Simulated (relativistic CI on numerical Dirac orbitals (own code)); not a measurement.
**Inner-shell lines of Nb25+**

Computed by Dirac-Coulomb-Breit CI, separate exchange-only KLI orbitals for each configuration, model QED, valence Slater integrals scaled by 0.85 (own radial code, finite nucleus).

CI space (outside the closed core 1s2 2s2): 2p6.3s2.3p4, 2p5.3s2.3p4.3d, 2p5.3s2.3p4.4s, 2p5.3s2.3p4.4d, 2p5.3s.3p5.3d, 2p5.3s.3p5.4d, 2p5.3s.3p5.4s. Levels of other configurations are missing.

The table holds the strongest lines. The upper levels have an inner-shell vacancy. Auger decay, open to those above the ionisation limit, is not computed, and radiative decays to configurations outside the model are missing too. Absolute energies can be off by a few tenths of a per cent, so close lines can change order. LS names give the leading component, which can be well under half, for lower levels too. Brackets number the levels in order of energy.

| λ (Å) | Upper | Lower | A (s⁻¹) | gA (s⁻¹) |
| --- | --- | --- | --- | --- |
| 5.32384 | 2p5.3s2.3p4.3d 3D°_3 [80] | 2p6.3s2.3p4 1D_2 [4] | 2.00e+13 | 1.40e+14 |
| 5.31834 | 2p5.3s2.3p4.3d 3D°_3 [44] | 2p6.3s2.3p4 3P_2 [1] | 4.09e+13 | 2.86e+14 |
| 5.31519 | 2p5.3s2.3p4.3d 3P°_2 [45] | 2p6.3s2.3p4 3P_2 [1] | 3.76e+13 | 1.88e+14 |
| 5.31312 | 2p5.3s2.3p4.3d 3D°_1 [46] | 2p6.3s2.3p4 3P_2 [1] | 3.63e+13 | 1.09e+14 |
| 5.31158 | 2p5.3s2.3p4.3d 3D°_2 [82] | 2p6.3s2.3p4 3P_1 [3] | 8.30e+13 | 4.15e+14 |
| 5.30762 | 2p5.3s2.3p4.3d 3D°_3 [89] | 2p6.3s2.3p4 1D_2 [4] | 3.54e+13 | 2.48e+14 |
| 5.30692 | 2p5.3s2.3p4.3d 5D°_2 [51] | 2p6.3s2.3p4 3P_2 [1] | 2.68e+13 | 1.34e+14 |
| 5.30556 | 2p5.3s2.3p4.3d 3P°_1 [84] | 2p6.3s2.3p4 3P_1 [3] | 9.27e+13 | 2.78e+14 |
| 5.30273 | 2p5.3s2.3p4.3d 1F°_3 [92] | 2p6.3s2.3p4 1D_2 [4] | 6.70e+13 | 4.69e+14 |
| 5.30116 | 2p5.3s2.3p4.3d 1D°_2 [93] | 2p6.3s2.3p4 1D_2 [4] | 5.82e+13 | 2.91e+14 |
| 5.29768 | 2p5.3s2.3p4.3d 3D°_1 [107] | 2p6.3s2.3p4 1S_0 [5] | 1.06e+14 | 3.18e+14 |
| 5.29547 | 2p5.3s2.3p4.3d 3D°_2 [95] | 2p6.3s2.3p4 1D_2 [4] | 6.28e+13 | 3.14e+14 |
| 5.29074 | 2p5.3s2.3p4.3d 3D°_3 [65] | 2p6.3s2.3p4 3P_2 [1] | 3.16e+13 | 2.21e+14 |
| 5.28732 | 2p5.3s2.3p4.3d 3P°_1 [97] | 2p6.3s2.3p4 1D_2 [4] | 4.78e+13 | 1.43e+14 |
| 5.14041 | 2p5.3s2.3p4.3d 3D°_2 [167] | 2p6.3s2.3p4 3P_1 [3] | 2.91e+13 | 1.46e+14 |
| 5.13211 | 2p5.3s2.3p4.3d 3P°_1 [191] | 2p6.3s2.3p4 1D_2 [4] | 4.01e+13 | 1.20e+14 |
| 5.12838 | 2p5.3s2.3p4.3d 3P°_2 [129] | 2p6.3s2.3p4 3P_2 [1] | 5.39e+13 | 2.70e+14 |
| 5.12208 | 2p5.3s2.3p4.3d 3P°_1 [191] | 2p6.3s2.3p4 3P_1 [3] | 3.69e+13 | 1.11e+14 |
| 5.12155 | 2p5.3s2.3p4.3d 3D°_1 [238] | 2p6.3s2.3p4 1S_0 [5] | 4.32e+13 | 1.30e+14 |
| 5.12096 | 2p5.3s2.3p4.3d 3D°_2 [200] | 2p6.3s2.3p4 1D_2 [4] | 2.46e+13 | 1.23e+14 |
| 5.11558 | 2p5.3s2.3p4.3d 3D°_3 [147] | 2p6.3s2.3p4 3P_2 [1] | 7.98e+13 | 5.58e+14 |
| 5.11547 | 2p5.3s2.3p4.3d 1F°_3 [205] | 2p6.3s2.3p4 1D_2 [4] | 9.72e+13 | 6.80e+14 |
| 5.11133 | 2p5.3s2.3p4.3d 3D°_1 [175] | 2p6.3s2.3p4 3P_0 [2] | 4.72e+13 | 1.42e+14 |
| 5.10507 | 2p5.3s2.3p4.3d 3P°_1 [206] | 2p6.3s2.3p4 3P_1 [3] | 3.75e+13 | 1.12e+14 |
| 5.0908 | 2p5.3s2.3p4.3d 3P°_2 [223] | 2p6.3s2.3p4 1D_2 [4] | 3.48e+13 | 1.74e+14 |
| 5.09008 | 2p5.3s2.3p4.3d 3D°_1 [247] | 2p6.3s2.3p4 1S_0 [5] | 4.91e+13 | 1.47e+14 |
| 5.08682 | 2p5.3s2.3p4.3d 1P°_1 [230] | 2p6.3s2.3p4 1D_2 [4] | 5.99e+13 | 1.80e+14 |
| 4.29002 | 2p5.3s2.3p4.4d 3D°_3 [341] | 2p6.3s2.3p4 3P_2 [1] | 3.34e+13 | 2.34e+14 |
| 4.28853 | 2p5.3s2.3p4.4d 3P°_2 [342] | 2p6.3s2.3p4 3P_2 [1] | 4.13e+13 | 2.07e+14 |
| 4.28755 | 2p5.3s2.3p4.4d 3P°_1 [343] | 2p6.3s2.3p4 3P_2 [1] | 4.56e+13 | 1.37e+14 |
| 4.2865 | 2p5.3s2.3p4.4d 3D°_2 [393] | 2p6.3s2.3p4 3P_1 [3] | 2.54e+13 | 1.27e+14 |
| 4.2861 | 2p5.3s2.3p4.4d 1P°_1 [352] | 2p6.3s2.3p4 3P_0 [2] | 3.79e+13 | 1.14e+14 |
| 4.27667 | 2p5.3s2.3p4.4d 3D°_1 [455] | 2p6.3s2.3p4 1S_0 [5] | 5.31e+13 | 1.59e+14 |
| 4.27591 | 2p5.3s2.3p4.4d 1F°_3 [431] | 2p6.3s2.3p4 1D_2 [4] | 1.85e+13 | 1.29e+14 |
| 4.14517 | 2p5.3s2.3p4.4d 3D°_3 [489] | 2p6.3s2.3p4 3P_2 [1] | 2.34e+13 | 1.64e+14 |

Run time: the calculation behind this needed 1.8 s of wall time on one thread (processor not recorded).
